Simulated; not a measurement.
All-electron atom: As XIV in [Ne] 3s2 3p5 3d2 4f1 (not the ground configuration). All-electron calculation, scalar-relativistic Kohn-Sham, r2SCAN, spin-polarised, spherical densities, finite nucleus; open shells are filled with parallel spins first; meta-GGA in the generalised Kohn-Sham scheme; Fermi nuclear charge, rms radius 4.0968 fm. Program: a radial shooting solver on a logarithmic mesh with Libxc functionals.

Local quantities along the radius. ELF = 1/(1 + alpha^2) is the electron localisation function; alpha = (tau - tau_W)/tau_unif compares the Pauli kinetic energy density with that of the uniform gas (summed over spins); -r V(r) is the screened charge that the Kohn-Sham potential of spin up presents (atomic units); 4 pi r^2 rho is in e/bohr; s = |grad rho|/(2 (3 pi^2)^(1/3) rho^(4/3)) is the reduced gradient. tau is taken from the large components.

r (bohr)	ELF	alpha	-r V(r)	4 pi r^2 rho	s
0.002501	1.000	0.01937	32.75	1.943	0.4970
0.002842	1.000	0.01973	32.71	2.435	0.4861
0.003205	1.000	0.02018	32.66	3.001	0.4779
0.003642	1.000	0.02079	32.61	3.738	0.4710
0.004107	1.000	0.02152	32.56	4.576	0.4663
0.004668	0.999	0.02250	32.49	5.654	0.4631
0.005263	0.999	0.02363	32.42	6.862	0.4617
0.005981	0.999	0.02511	32.34	8.390	0.4618
0.006744	0.999	0.02684	32.25	10.07	0.4637
0.007665	0.999	0.02912	32.14	12.15	0.4674
0.008642	0.999	0.03179	32.02	14.38	0.4727
0.009822	0.999	0.03537	31.89	17.06	0.4803
0.01107	0.998	0.03966	31.74	19.84	0.4895
0.01259	0.998	0.04555	31.57	23.03	0.5018
0.01419	0.997	0.05279	31.39	26.17	0.5158
0.01613	0.996	0.06308	31.17	29.57	0.5337
0.01819	0.994	0.07618	30.95	32.65	0.5535
0.02067	0.991	0.09555	30.68	35.65	0.5783
0.02349	0.985	0.1233	30.39	38.14	0.6070
0.02649	0.975	0.1610	30.09	39.82	0.6373
0.0301	0.954	0.2203	29.75	40.75	0.6724
0.03394	0.916	0.3036	29.39	40.72	0.7061
0.03858	0.840	0.4368	28.97	39.78	0.7383
0.04349	0.723	0.6196	28.50	38.23	0.7574
0.04943	0.560	0.8871	27.93	36.23	0.7533
0.05574	0.416	1.184	27.37	34.50	0.7125
0.06335	0.320	1.459	26.81	33.39	0.6221
0.07142	0.294	1.550	26.30	33.52	0.5066
0.08118	0.334	1.412	25.64	35.15	0.3883
0.09153	0.432	1.147	25.04	37.98	0.3156
0.104	0.573	0.8624	24.41	41.79	0.2929
0.1173	0.695	0.6629	23.75	45.16	0.3154
0.1333	0.780	0.5310	23.00	47.32	0.3719
0.1503	0.818	0.4724	22.28	47.05	0.4468
0.1708	0.815	0.4763	21.53	43.82	0.5454
0.1926	0.759	0.5639	20.81	38.36	0.6509
0.2189	0.599	0.8179	19.93	31.18	0.7586
0.2468	0.369	1.307	19.13	24.78	0.8042
0.2805	0.204	1.978	18.48	19.98	0.7029
0.3188	0.187	2.086	17.67	18.10	0.4587
0.3595	0.307	1.503	17.30	18.66	0.2830
0.4086	0.549	0.9056	16.82	20.28	0.2628
0.4606	0.722	0.6205	16.30	21.11	0.3484
0.5236	0.793	0.5107	15.72	20.04	0.4915
0.5903	0.788	0.5188	15.30	17.08	0.6619
0.6709	0.704	0.6480	14.87	12.69	0.8912
0.7564	0.514	0.9722	14.35	8.531	1.160
0.8597	0.236	1.800	14.05	5.027	1.486
0.9694	0.083	3.334	13.83	2.914	1.737
1.102	0.034	5.350	13.72	1.685	1.811
1.242	0.022	6.599	13.63	1.098	1.790
1.412	0.017	7.506	13.55	0.7266	1.983
1.592	0.012	8.910	13.49	0.4682	2.528
1.809	0.007	12.02	13.42	0.2553	3.620
2.04	0.003	18.12	13.34	0.1211	5.405
2.318	0.001	32.81	13.25	0.04360	8.858
2.614	0.000	67.39	13.17	0.01313	15.10
2.971	0.000	176.6	13.10	0.002723	29.14
3.35	0.000	535.3	13.05	0.0004576	59.36

On this mesh the ELF has minima near r = 0.071, 0.32 bohr, which separate the shells, and maxima near 0.15 (0.82), 0.52 (0.79).

Time and hardware: the run behind this needed 0.13 s (wall time) on one thread (processor not recorded).
